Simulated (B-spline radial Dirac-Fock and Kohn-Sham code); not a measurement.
## 2s emission of Cm⁺

System: curium as Cm⁺, configuration [Rn] 5f7 7s1 7p1 (not the ground configuration).

Input of the calculation (task.json; shells as n, l, electrons):

```json
{"items": [{
  "Z": 96,
  "q": 1,
  "cfg": [[1, 0, 2], [2, 0, 2], [2, 1, 6], [3, 0, 2], [3, 1, 6], [3, 2, 10], [4, 0, 2], [4, 1, 6], [4, 2, 10], [4, 3, 14], [5, 0, 2], [5, 1, 6], [5, 2, 10], [5, 3, 7], [6, 0, 2], [6, 1, 6], [7, 0, 1], [7, 1, 1]],
  "A": 247,
  "rrms": 5.8153,
  "do": ["binding", "quiet", "decay"],
  "holes": ["K", "L1", "L2", "L3", "M1", "M2", "M3", "M4", "M5", "N1", "N2", "N3", "N4", "N5", "N6", "N7"]
}]}
```

Run with: `python xray_run.py task.json out`

Level of theory: independent-particle rates on relativistic LDA orbitals of the hole state (multipoles up to L = 3, Coulomb Auger matrix elements, transition energies from Dirac-Fock); a radial atomic solver.

```csv
line,multipole,energy (eV),rate (s⁻¹),share (%)
L1-L3,E1,5562.1,3.23e+14,6.95
L1-M2,E1,18585.1,1.65e+15,35.6
L1-M3,E1,19685.1,1.29e+15,27.7
L1-M4,E2,20304.9,8.38e+13,1.80
L1-M5,E2,20519.8,1.24e+14,2.68
L1-N2,E1,23023.0,4.51e+14,9.71
L1-N3,E1,23318.4,4.13e+14,8.89
L1-N4,E2,23607.6,1.45e+13,0.312
L1-N5,E2,23661.1,2.34e+13,0.503
L1-O2,E1,24217.5,1.16e+14,2.49
L1-O3,E1,24289.9,1.08e+14,2.32
L1-O4,E2,24402.6,2.83e+12,0.0608
L1-O5,E2,24413.5,4.61e+12,0.0992
L1-P2,E1,24501.5,2.10e+13,0.451
L1-P3,E1,24514.0,1.81e+13,0.390
L1-Q2,E1,24541.7,5.09e+11,0.0109
```

The listed lines hold 100.0 % of the radiative rate. The radiative width is 3.06 eV in the length form and 3.09 eV in the velocity form; the two differ because the transition energies are not eigenvalue differences of the potential that gave the orbitals.
